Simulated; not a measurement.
Results of a calculation; reference values are marked as such.
Ac XXVIII, 62 electrons, occupied as [Kr] 4d10 4f14 5s2.

Level of theory: scalar-relativistic Kohn-Sham, SCAN, spin-polarised, spherical densities, finite nucleus; meta-GGA in the generalised Kohn-Sham scheme; Fermi nuclear charge, rms radius 5.6697 fm (a radial shooting solver on a logarithmic mesh with Libxc functionals).

Energy parts (hartree):
| part | energy |
|---|---|
| total | -25386.3851 |
| kinetic | 29482.8325 |
| electron-nucleus | -62262.6687 |
| Hartree | 7812.3592 |
| exchange-correlation | -418.9080 |

Orbitals (lengths in bohr, moments of r in powers of bohr; r(max) is where P^2 peaks):
orbital,occ.,eigenvalue (hartree),r(max),<1/r>
1s,2,-3963.328,0.008615,115.7
2s,2,-754.6547,0.05075,27.28
2p,6,-638.1943,0.04301,23.17
3s,2,-208.0470,0.1432,10.10
3p,6,-175.2538,0.1452,8.929
3d,10,-145.2855,0.1187,8.309
4s,2,-70.70212,0.3194,4.410
4p,6,-59.83713,0.3390,3.930
4d,10,-48.35202,0.3417,3.569
4f,14,-36.07953,0.2973,3.250
5s,2,-32.46099,0.6419,2.154

The highest occupied level is 5s at -883.31 eV. For comparison, the ionisation energy in NIST's Atomic Spectra Database is 920 eV (theoretical). In exact Kohn-Sham theory the highest level is minus the ionisation energy, but local and semilocal functionals leave it too shallow, through self-interaction and a potential that decays too fast; potentials with the right tail come closer.

Beside tabulated values, note that scalar-relativistic runs lack spin-orbit coupling.

Cost: the calculation behind this took 0.19 s of wall time on one thread (processor not recorded).
